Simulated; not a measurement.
## Nudged elastic band run: BBrF$_{2}$H$_{2}$

Input file:

```yaml
crystal:
  periodic: [false, false, false]
  atoms:
    - { symbol: B, position_ang: [-0.012496, 0.480005, -0.173686] }
    - { symbol: H, position_ang: [-0.018903, 0.86525, 0.967725] }
    - { symbol: F, position_ang: [1.129069, 0.32487, -0.841855] }
    - { symbol: F, position_ang: [-1.148667, 0.253338, -0.830523] }
    - { symbol: Br, position_ang: [0.091744, -2.700131, 1.077426] }
    - { symbol: H, position_ang: [0.095253, -2.308633, 2.460113] }
basis:
  gaussian: { orbitals: def2-SVPD }
hamiltonian:
  xc: pbe
neb:
  order_check: false
  images: 9
  f_tol: 0.05
  max_iterations: 60
  optimiser: fire
  climbing: immediate
  final_atoms:
    - { symbol: B, position_ang: [0.02001929, -0.63759638, -0.52790213] }
    - { symbol: H, position_ang: [0.00667897, 0.38912972, 2.28817122] }
    - { symbol: F, position_ang: [1.14335841, 0.06793304, -0.58556825] }
    - { symbol: F, position_ang: [-1.14454547, -0.00120595, -0.57016467] }
    - { symbol: Br, position_ang: [0.07850449, -2.54682802, -0.41174891] }
    - { symbol: H, position_ang: [0.03198431, -0.35673341, 2.46641274] }
  initial_path:
    images:
      - { positions_ang: [[-0.012496, 0.480005, -0.173686], [-0.018903, 0.86525, 0.967725], [1.129069, 0.32487, -0.841855], [-1.148667, 0.253338, -0.830523], [0.091744, -2.700131, 1.077426], [0.095253, -2.308633, 2.460113]] }
      - { positions_ang: [[-0.01030911, 0.38702304, -0.13530304], [-0.01493895, 0.68448408, 1.08563822], [1.13134982, 0.26790546, -0.80211249], [-1.14807777, 0.20990043, -0.79233765], [0.09361228, -2.60562591, 0.99758055], [0.08436372, -2.0289881, 2.30573442]] }
      - { positions_ang: [[-0.00812221, 0.29404109, -0.09692009], [-0.01097489, 0.50371815, 1.20355144], [1.13363064, 0.21094091, -0.76236999], [-1.14748854, 0.16646287, -0.7541523], [0.09548056, -2.51112082, 0.91773511], [0.07347444, -1.7493432, 2.15135583]] }
      - { positions_ang: [[-0.00593532, 0.20105913, -0.05853713], [-0.00701084, 0.32295223, 1.32146467], [1.13591145, 0.15397637, -0.72262748], [-1.1468993, 0.1230253, -0.71596695], [0.09734884, -2.41661573, 0.83788966], [0.06258516, -1.46969831, 1.99697725]] }
      - { positions_ang: [[-0.00374842, 0.10807718, -0.02015418], [-0.00304678, 0.1421863, 1.43937789], [1.13819227, 0.09701182, -0.68288498], [-1.14631007, 0.07958774, -0.67778161], [0.09921712, -2.32211063, 0.75804421], [0.05169588, -1.19005341, 1.84259866]] }
      - { positions_ang: [[-0.00156153, 0.01509522, 0.01822878], [0.00091727, -0.03857962, 1.55729111], [1.14047309, 0.04004728, -0.64314247], [-1.14572084, 0.03615017, -0.63959626], [0.1010854, -2.22760554, 0.67819876], [0.0408066, -0.91040851, 1.68822008]] }
      - { positions_ang: [[0.00275463, -0.1154431, -0.0909974], [0.00206961, 0.04696225, 1.70346713], [1.14105015, 0.04562443, -0.63162763], [-1.14548577, 0.02867895, -0.62570994], [0.09656922, -2.29145004, 0.46020923], [0.03904215, -0.79967349, 1.84385861]] }
      - { positions_ang: [[0.0070708, -0.24598142, -0.20022359], [0.00322195, 0.13250411, 1.84964316], [1.14162722, 0.05120158, -0.62011279], [-1.14525069, 0.02120772, -0.61182362], [0.09205304, -2.35529453, 0.2422197], [0.03727769, -0.68893847, 1.99949714]] }
      - { positions_ang: [[0.01138696, -0.37651974, -0.30944977], [0.00437429, 0.21804598, 1.99581918], [1.14220428, 0.05677874, -0.60859794], [-1.14501562, 0.0137365, -0.5979373], [0.08753685, -2.41913903, 0.02423016], [0.03551323, -0.57820345, 2.15513567]] }
      - { positions_ang: [[0.01570313, -0.50705806, -0.41867595], [0.00552663, 0.30358785, 2.1419952], [1.14278135, 0.06235589, -0.5970831], [-1.14478055, 0.00626527, -0.58405099], [0.08302067, -2.48298352, -0.19375937], [0.03374877, -0.46746843, 2.31077421]] }
      - { positions_ang: [[0.02001929, -0.63759638, -0.52790213], [0.00667897, 0.38912972, 2.28817122], [1.14335841, 0.06793304, -0.58556825], [-1.14454547, -0.00120595, -0.57016467], [0.07850449, -2.54682802, -0.41174891], [0.03198431, -0.35673341, 2.46641274]] }
```

Run as:

```bash
$ dft run input.yaml --threads 4 --pin off --max-ram 5120MiB --backend cpu --events-out ev --progress --plain --runs-dir out
```

Output, in part (warnings, iteration lines, the closing report on the highest movable image, with atoms numbered from 0):

```
NEB end point (image 0): max|allowed force component| = 5.181e-3 eV/Å (the criterion of neb.relax_end_points is 1.000e-2)
NEB end point (image 10): max|allowed force component| = 2.420e-3 eV/Å (the criterion of neb.relax_end_points is 1.000e-2)
NEB iter   1: max|band force component| = 5.488e0 eV/Å  barrier→ = 2.0824 eV  barrier← = 2.4421 eV  CI = image 5  Δτ_max = 0.0839 Å  (288 SCF iters)
NEB iter   2: max|band force component| = 2.791e0 eV/Å  barrier→ = 1.7173 eV  barrier← = 2.0770 eV  CI = image 5  Δτ_max = 0.1138 Å  (275 SCF iters)
NEB iter   3: max|band force component| = 2.768e0 eV/Å  barrier→ = 1.3333 eV  barrier← = 1.6930 eV  CI = image 5  Δτ_max = 0.0123 Å  (282 SCF iters)
NEB iter   4: max|band force component| = 2.372e0 eV/Å  barrier→ = 1.3148 eV  barrier← = 1.6744 eV  CI = image 5  Δτ_max = 0.0222 Å  (262 SCF iters)
NEB iter   5: max|band force component| = 1.654e0 eV/Å  barrier→ = 1.2796 eV  barrier← = 1.6393 eV  CI = image 5  Δτ_max = 0.0279 Å  (258 SCF iters)
NEB iter   6: max|band force component| = 1.226e0 eV/Å  barrier→ = 1.2303 eV  barrier← = 1.5900 eV  CI = image 5  Δτ_max = 0.0045 Å  (261 SCF iters)
NEB iter   7: max|band force component| = 1.165e0 eV/Å  barrier→ = 1.2165 eV  barrier← = 1.5761 eV  CI = image 5  Δτ_max = 0.0089 Å  (257 SCF iters)
NEB iter   8: max|band force component| = 1.042e0 eV/Å  barrier→ = 1.1896 eV  barrier← = 1.5493 eV  CI = image 5  Δτ_max = 0.0128 Å  (262 SCF iters)
NEB iter   9: max|band force component| = 8.982e-1 eV/Å  barrier→ = 1.1515 eV  barrier← = 1.5112 eV  CI = image 5  Δτ_max = 0.0035 Å  (258 SCF iters)
NEB iter  10: max|band force component| = 8.681e-1 eV/Å  barrier→ = 1.1402 eV  barrier← = 1.4998 eV  CI = image 5  Δτ_max = 0.0070 Å  (232 SCF iters)
NEB iter  11: max|band force component| = 8.108e-1 eV/Å  barrier→ = 1.1182 eV  barrier← = 1.4779 eV  CI = image 5  Δτ_max = 0.0104 Å  (255 SCF iters)
NEB iter  12: max|band force component| = 8.043e-1 eV/Å  barrier→ = 1.0870 eV  barrier← = 1.4467 eV  CI = image 5  Δτ_max = 0.0138 Å  (251 SCF iters)
NEB iter  13: max|band force component| = 7.889e-1 eV/Å  barrier→ = 1.0488 eV  barrier← = 1.4084 eV  CI = image 5  Δτ_max = 0.0170 Å  (251 SCF iters)
NEB iter  14: max|band force component| = 7.599e-1 eV/Å  barrier→ = 1.0060 eV  barrier← = 1.3657 eV  CI = image 5  Δτ_max = 0.0200 Å  (249 SCF iters)
NEB iter  15: max|band force component| = 7.129e-1 eV/Å  barrier→ = 0.9620 eV  barrier← = 1.3217 eV  CI = image 5  Δτ_max = 0.0252 Å  (250 SCF iters)
NEB iter  16: max|band force component| = 6.360e-1 eV/Å  barrier→ = 0.9162 eV  barrier← = 1.2759 eV  CI = image 5  Δτ_max = 0.0308 Å  (248 SCF iters)
NEB iter  17: max|band force component| = 5.187e-1 eV/Å  barrier→ = 0.8749 eV  barrier← = 1.2346 eV  CI = image 5  Δτ_max = 0.0029 Å  (252 SCF iters)
NEB iter  18: max|band force component| = 5.137e-1 eV/Å  barrier→ = 0.8725 eV  barrier← = 1.2322 eV  CI = image 5  Δτ_max = 0.0057 Å  (222 SCF iters)
NEB iter  19: max|band force component| = 5.028e-1 eV/Å  barrier→ = 0.8680 eV  barrier← = 1.2276 eV  CI = image 5  Δτ_max = 0.0083 Å  (239 SCF iters)
NEB iter  20: max|band force component| = 4.841e-1 eV/Å  barrier→ = 0.8618 eV  barrier← = 1.2214 eV  CI = image 5  Δτ_max = 0.0026 Å  (236 SCF iters)
NEB iter  21: max|band force component| = 4.756e-1 eV/Å  barrier→ = 0.8600 eV  barrier← = 1.2197 eV  CI = image 5  Δτ_max = 0.0052 Å  (218 SCF iters)
NEB iter  22: max|band force component| = 4.581e-1 eV/Å  barrier→ = 0.8567 eV  barrier← = 1.2163 eV  CI = image 5  Δτ_max = 0.0076 Å  (228 SCF iters)
NEB iter  23: max|band force component| = 4.311e-1 eV/Å  barrier→ = 0.8520 eV  barrier← = 1.2117 eV  CI = image 5  Δτ_max = 0.0099 Å  (234 SCF iters)
NEB iter  24: max|band force component| = 3.937e-1 eV/Å  barrier→ = 0.8463 eV  barrier← = 1.2060 eV  CI = image 5  Δτ_max = 0.0120 Å  (236 SCF iters)
NEB iter  25: max|band force component| = 3.631e-1 eV/Å  barrier→ = 0.8401 eV  barrier← = 1.1998 eV  CI = image 5  Δτ_max = 0.0137 Å  (244 SCF iters)
NEB iter  26: max|band force component| = 3.318e-1 eV/Å  barrier→ = 0.8339 eV  barrier← = 1.1936 eV  CI = image 5  Δτ_max = 0.0169 Å  (243 SCF iters)
NEB iter  27: max|band force component| = 2.957e-1 eV/Å  barrier→ = 0.8278 eV  barrier← = 1.1874 eV  CI = image 5  Δτ_max = 0.0208 Å  (241 SCF iters)
NEB iter  28: max|band force component| = 2.552e-1 eV/Å  barrier→ = 0.8229 eV  barrier← = 1.1826 eV  CI = image 5  Δτ_max = 0.0252 Å  (238 SCF iters)
NEB iter  29: max|band force component| = 2.098e-1 eV/Å  barrier→ = 0.8208 eV  barrier← = 1.1805 eV  CI = image 5  Δτ_max = 0.0020 Å  (233 SCF iters)
NEB iter  30: max|band force component| = 2.012e-1 eV/Å  barrier→ = 0.8210 eV  barrier← = 1.1807 eV  CI = image 5  Δτ_max = 0.0040 Å  (203 SCF iters)
NEB iter  31: max|band force component| = 1.919e-1 eV/Å  barrier→ = 0.8215 eV  barrier← = 1.1811 eV  CI = image 5  Δτ_max = 0.0060 Å  (233 SCF iters)
NEB iter  32: max|band force component| = 1.922e-1 eV/Å  barrier→ = 0.8220 eV  barrier← = 1.1817 eV  CI = image 5  Δτ_max = 0.0080 Å  (241 SCF iters)
NEB iter  33: max|band force component| = 1.824e-1 eV/Å  barrier→ = 0.8225 eV  barrier← = 1.1821 eV  CI = image 5  Δτ_max = 0.0100 Å  (241 SCF iters)
NEB iter  34: max|band force component| = 1.708e-1 eV/Å  barrier→ = 0.8228 eV  barrier← = 1.1825 eV  CI = image 5  Δτ_max = 0.0118 Å  (240 SCF iters)
NEB iter  35: max|band force component| = 1.756e-1 eV/Å  barrier→ = 0.8228 eV  barrier← = 1.1825 eV  CI = image 5  Δτ_max = 0.0017 Å  (243 SCF iters)
NEB iter  36: max|band force component| = 1.712e-1 eV/Å  barrier→ = 0.8228 eV  barrier← = 1.1825 eV  CI = image 5  Δτ_max = 0.0033 Å  (172 SCF iters)
NEB iter  37: max|band force component| = 1.641e-1 eV/Å  barrier→ = 0.8228 eV  barrier← = 1.1825 eV  CI = image 5  Δτ_max = 0.0049 Å  (200 SCF iters)
NEB iter  38: max|band force component| = 1.571e-1 eV/Å  barrier→ = 0.8227 eV  barrier← = 1.1824 eV  CI = image 5  Δτ_max = 0.0064 Å  (227 SCF iters)
NEB iter  39: max|band force component| = 1.523e-1 eV/Å  barrier→ = 0.8227 eV  barrier← = 1.1824 eV  CI = image 5  Δτ_max = 0.0080 Å  (225 SCF iters)
NEB iter  40: max|band force component| = 1.493e-1 eV/Å  barrier→ = 0.8227 eV  barrier← = 1.1824 eV  CI = image 5  Δτ_max = 0.0095 Å  (225 SCF iters)
NEB iter  41: max|band force component| = 1.451e-1 eV/Å  barrier→ = 0.8227 eV  barrier← = 1.1824 eV  CI = image 5  Δτ_max = 0.0122 Å  (223 SCF iters)
NEB iter  42: max|band force component| = 1.339e-1 eV/Å  barrier→ = 0.8227 eV  barrier← = 1.1824 eV  CI = image 5  Δτ_max = 0.0153 Å  (232 SCF iters)
NEB iter  43: max|band force component| = 1.115e-1 eV/Å  barrier→ = 0.8227 eV  barrier← = 1.1824 eV  CI = image 5  Δτ_max = 0.0186 Å  (244 SCF iters)
NEB iter  44: max|band force component| = 8.130e-2 eV/Å  barrier→ = 0.8227 eV  barrier← = 1.1824 eV  CI = image 5  Δτ_max = 0.0217 Å  (250 SCF iters)
NEB iter  45: max|band force component| = 6.805e-2 eV/Å  barrier→ = 0.8227 eV  barrier← = 1.1824 eV  CI = image 5  Δτ_max = 0.0016 Å  (247 SCF iters)
NEB iter  46: max|band force component| = 7.111e-2 eV/Å  barrier→ = 0.8227 eV  barrier← = 1.1824 eV  CI = image 5  Δτ_max = 0.0032 Å  (171 SCF iters)
NEB iter  47: max|band force component| = 7.304e-2 eV/Å  barrier→ = 0.8227 eV  barrier← = 1.1824 eV  CI = image 5  Δτ_max = 0.0048 Å  (196 SCF iters)
NEB iter  48: max|band force component| = 6.928e-2 eV/Å  barrier→ = 0.8227 eV  barrier← = 1.1824 eV  CI = image 5  Δτ_max = 0.0064 Å  (220 SCF iters)
NEB iter  49: max|band force component| = 6.088e-2 eV/Å  barrier→ = 0.8227 eV  barrier← = 1.1824 eV  CI = image 5  Δτ_max = 0.0079 Å  (239 SCF iters)
NEB iter  50: max|band force component| = 5.469e-2 eV/Å  barrier→ = 0.8227 eV  barrier← = 1.1824 eV  CI = image 5  Δτ_max = 0.0093 Å  (239 SCF iters)
NEB iter  51: max|band force component| = 5.388e-2 eV/Å  barrier→ = 0.8227 eV  barrier← = 1.1824 eV  CI = image 5  Δτ_max = 0.0119 Å  (237 SCF iters)
NEB iter  52: max|band force component| = 5.098e-2 eV/Å  barrier→ = 0.8227 eV  barrier← = 1.1824 eV  CI = image 5  Δτ_max = 0.0149 Å  (237 SCF iters)
NEB iter  53: max|band force component| = 3.762e-2 eV/Å  barrier→ = 0.8227 eV  barrier← = 1.1824 eV  CI = image 5  Δτ_max = 0.0000 Å  (473 SCF iters)
Total energy: -76161.58527257 eV, -2798.8866345904 hartree
Atom 0 at     0.011908    -0.192317     0.115558 Å, force     0.000528    -0.005275    -0.001706 eV/Å
Atom 1 at     0.005827     0.203533     1.384644 Å, force     0.000594    -0.004424     0.001703 eV/Å
Atom 2 at     1.172219     0.125356    -0.475486 Å, force    -0.002221     0.002965    -0.001587 eV/Å
Atom 3 at    -1.169828     0.057903    -0.465333 Å, force     0.001686     0.002239    -0.001997 eV/Å
Atom 4 at     0.078837    -2.416380     0.675162 Å, force    -0.000431     0.001970     0.000979 eV/Å
Atom 5 at     0.037038    -0.863396     1.424656 Å, force    -0.000157     0.002526     0.002608 eV/Å
Dipole moment:    -0.001076     0.087381     0.342583 e Å
```

It converged. Another band between the same ends (9 images) ends at a top of the same energy, where a vibrational analysis finds 1 clearly imaginary mode. The orbitals stay closed-shell, which can raise the energy where a bond breaks towards radicals; this wasn't checked here.

Final band (atoms are numbered from 1 in the order of the input):

```
image  path coordinate (Å)  energy (eV)  B1–H2 (Å)  Br5–H6 (Å)  B1–Br5 (Å)
    0                 0.00         0.00       1.20        1.44        3.42
    1                 0.47         0.01       1.21        1.44        3.24
    2                 0.94         0.05       1.21        1.44        3.18
    3                 1.42         0.13       1.21        1.44        3.08
    4                 1.89         0.39       1.23        1.49        2.70
    5                 2.37         0.82       1.33        1.72        2.29
    6                 2.79         0.37       1.59        2.08        2.06
    7                 3.21        -0.08       1.99        2.44        1.95
    8                 3.64        -0.28       2.37        2.81        1.92
    9                 4.06        -0.35       2.72        3.15        1.92
   10                 4.47        -0.36       3.00        3.62        1.91
```

The run took 6.2 min on 4 threads of AMD EPYC 7B13 (Zen 3) (shared host), peak memory 0.19 GiB.
